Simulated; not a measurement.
Two structures of CH$_{6}$OSSn, singlet, reached by relaxing down either side of one saddle point (PBE0-D4/def2-TZVP). Energies are electronic, without zero-point energy. Program: an electronic-structure code. Basis: def2-TZVPP and def2-QZVPP. Cores are frozen in the correlated methods. Filled d shells of the heavier atoms are correlated. Core potentials replace the inner electrons of the atoms past krypton. The def2 sets are not built for correlating such inner shells, so the correlated values are less sure here. Extrapolation: Hartree–Fock as exp(−7.88 √X), correlation as X^−2.97. First:

Sn1  (-0.019, -0.815, 1.067)
S2  (1.218, 1.054, 1.919)
O3  (-0.055, -0.691, -0.890)
C4  (-0.568, 0.466, -1.504)
H5  (-0.038, 1.375, -1.192)
H6  (0.763, -2.295, 1.350)
H7  (-1.605, -0.646, 1.668)
H8  (2.391, 0.585, 1.465)
H9  (-0.448, 0.359, -2.586)
H10  (-1.638, 0.608, -1.298)
(Å)

Second:

```json
{"atom": "Sn1", "x (Å)": "0.3292", "y (Å)": "-1.6368", "z (Å)": "1.3188"}
{"atom": "S2", "x (Å)": "0.8099", "y (Å)": "2.3018", "z (Å)": "0.2760"}
{"atom": "O3", "x (Å)": "0.0909", "y (Å)": "-0.8943", "z (Å)": "-0.8794"}
{"atom": "C4", "x (Å)": "-0.6297", "y (Å)": "0.0450", "z (Å)": "-1.1505"}
{"atom": "H5", "x (Å)": "1.9227", "y (Å)": "2.0736", "z (Å)": "-0.4393"}
{"atom": "H6", "x (Å)": "-0.3560", "y (Å)": "-3.1826", "z (Å)": "0.8196"}
{"atom": "H7", "x (Å)": "-1.2769", "y (Å)": "-0.8918", "z (Å)": "1.5461"}
{"atom": "H8", "x (Å)": "1.0608", "y (Å)": "1.2563", "z (Å)": "1.0931"}
{"atom": "H9", "x (Å)": "-0.5326", "y (Å)": "0.5500", "z (Å)": "-2.1212"}
{"atom": "H10", "x (Å)": "-1.4183", "y (Å)": "0.3787", "z (Å)": "-0.4634"}
```

Task: Which bonds change from the first to the second?

Result: CH₆OSSn ([CH3][O][SnH2][SH]) → CH₄OSn ([CH2][O][SnH2]) + H₂S; bonds formed: S2–H5; bonds broken: Sn1–S2, C4–H5; bonds weakened to dative contacts: Sn1–O3.

Task: Give the saddle point's structure and its height above each. (An estimate is asked for; the value comes from the calculation.)

Result: The calculation gives: 328.5 kJ/mol above the first and 130.2 kJ/mol above the second (CCSD(T) at an estimated basis limit (MP2 extrapolated from triple and quadruple zeta, plus CCSD(T) − MP2 in triple zeta)).
| atom | x (Å) | y (Å) | z (Å) |
| --- | --- | --- | --- |
| Sn1 | 0.0387 | -1.2608 | 1.1681 |
| S2 | 0.9243 | 1.8421 | 0.8728 |
| O3 | -0.1590 | -0.8656 | -0.8245 |
| C4 | -0.4238 | 0.3303 | -1.2619 |
| H5 | 0.3211 | 1.1770 | -0.4070 |
| H6 | 0.0762 | -3.0049 | 1.0962 |
| H7 | -1.5295 | -0.8771 | 1.8175 |
| H8 | 2.1510 | 1.3041 | 0.8010 |
| H9 | 0.0034 | 0.5900 | -2.2341 |
| H10 | -1.4027 | 0.7650 | -1.0283 |

The search had been set up for a ring closure by C–H transfer (forming S2–H5, Sn1–C4, breaking Sn1–S2, C4–H5); from that guess it ended on this step instead.

T1 diagnostic: at most 0.024. The restricted Hartree–Fock reference is unstable towards an unrestricted one at one or more of these structures. A large double-excitation amplitude points to some diradical character; no triplet was computed.

Labels in which every atom is bracketed show which atoms are joined, not bond orders.

For scale, one of the runs: CCSD(T)/def2-TZVPP, 238 basis functions, launched by `dft run in.yaml --threads 8 --pin off --events-out ev --progress --plain --max-ram 19148MiB`. The run took 30 s on 8 CPU threads of an AMD EPYC 9R45 (shared host), with 4.9 GiB of host memory at its peak.
